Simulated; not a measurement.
Reactions of C2H6O3SSi (`C=CS[Si](O)(O)O`).

Isolated molecules relaxed with PBE0-D4/def2-TZVP; ΔE leaves out vibrations. CCSD(T)/CBS is the MP2 limit (def2-TZVPP, def2-QZVPP) plus CCSD(T) − MP2 in def2-TZVPP, frozen cores. This one scheme is used for every species. Functionals use def2-TZVPP. For Ti outer-core shells are correlated without core-valence functions, which leaves a few kJ/mol of doubt a bond. Scalar relativity is left out up to krypton. Each species was taken in one conformer, which may not be the lowest.

```tsv
reaction	ωB97X-V (kJ/mol)	CCSD/CBS(def2) (kJ/mol)	HF/CBS(def2) (kJ/mol)	r2SCAN-D4 (kJ/mol)
`C=CS[Si](O)(O)O` + `C=C(N)S` → `C=CNC(=C)S` + `O[Si](O)(O)S`	-11	-7	-16	-10
`C=CS[Si](O)(O)O` + `[OH][Al]([F])[Cl]` → `O[Si](O)(O)[O][Al]([F])[Cl]` + `C=CS`	-78	-86	-117	-75
`C=CS[Si](O)(O)O` + H₂ → `O[SiH](O)O` + `C=CS`	41	35	7	50
`C=CS[Si](O)(O)O` + `BO` → `BO[Si](O)(O)O` + `C=CS`	-44	-51	-79	-41
`C=CS[Si](O)(O)O` + `C[O][Ti]([OH])([O]C)[O]C` → `C[O][Ti]([O]C)([O]C)[O][Si](O)(O)O` + `C=CS`	-87	-96	-118	-83
`C=CS[Si](O)(O)O` + `CCO` → `CCO[Si](O)(O)O` + `C=CS`	-60	-65	-87	-56
`C=CS[Si](O)(O)O` + `N=O` → `C=CN=O` + `O[Si](O)(O)S`	-44	-41	-59	-51
```

(1) Give the CCSD(T)/CBS values in the same order. (Best estimate.)

Largest T1 diagnostic: 0.022, for `C[O][Ti]([OH])([O]C)[O]C`.

Results:

(1) The program gave: -5, -79, 43, -44, -92, -60, -40 kJ/mol.

Wall-clock times of runs on species here: PBE0-D4/def2-TZVP vibrational analysis (13 runs), 0.15 s to 3.1 min each. They ran on 2 to 4 threads of various AMD EPYC, Arm Neoverse and Intel Xeon processors (where recorded), plus one NVIDIA H100 GPU for one of the runs. Some shared hosts and GPUs; development build.
